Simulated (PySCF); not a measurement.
**Electronic structure of Np⁵³⁺ (neptunium, charge +53) at the LDA level**

Configuration: [Kr] 4d4, high-spin 5D determinant. All numbers are calculated (PySCF 2.14, scalar relativity by spin-free X2C-1e, in an even-tempered Gaussian basis (18 s from 7.4 bohr⁻², ratio 2.5; 14 p from 9.7 bohr⁻², ratio 2.5; 8 d from 9.7 bohr⁻², ratio 2.5; 4 f from 41 bohr⁻², ratio 2.7; 3 g from 62 bohr⁻², ratio 2.7)).

```
Total energy                                                  : -26670.94 hartree
One-electron energy                                           : -31552.99 hartree
Hartree (Coulomb) energy                                      : 5245.99 hartree
Exchange-correlation energy                                   : -363.95 hartree
⟨S²⟩                                                          : 6.0000
⟨L²⟩                                                          : 6.000
Sum of ⟨r⟩                                                    : 6.590 bohr
Sum of ⟨r²⟩                                                   : 1.698 bohr²
Traceless quadrupole moment −½Σ⟨3z² − r²⟩ along its main axis : -0.0294 e·bohr²
```

```tsv
shell	electrons	mean orbital energy (eV)	spread (eV)	rms radius, mean of both spins (bohr)
1s α	1	-121197.6	0	0.0150
1s β	1	-121197.4	0	0.0150
2s α	1	-25026.0	0	0.0609
2s β	1	-25019.8	0	0.0609
2p α	3	-21373.4	2.097	0.0575
2p β	3	-21368.0	3.243	0.0575
3s α	1	-8347.6	0	0.154
3s β	1	-8343.4	0	0.154
3p α	3	-7324.4	4.044	0.158
3p β	3	-7319.9	4.991	0.158
3d α	5	-6404.7	3.880	0.145
3d β	5	-6399.0	5.894	0.145
4s α	1	-3852.3	0	0.310
4s β	1	-3838.2	0	0.310
4p α	3	-3474.9	3.845	0.328
4p β	3	-3461.3	6.512	0.328
4d α	4	-3115.2	3.876	0.326
```

Spin-orbit coupling is strong in this species (close to jj coupling), so the high-spin LS determinant is a model state, not a physical level.

Densities and radii are taken from the X2C orbitals without a picture-change correction, which distorts them close to the nucleus.
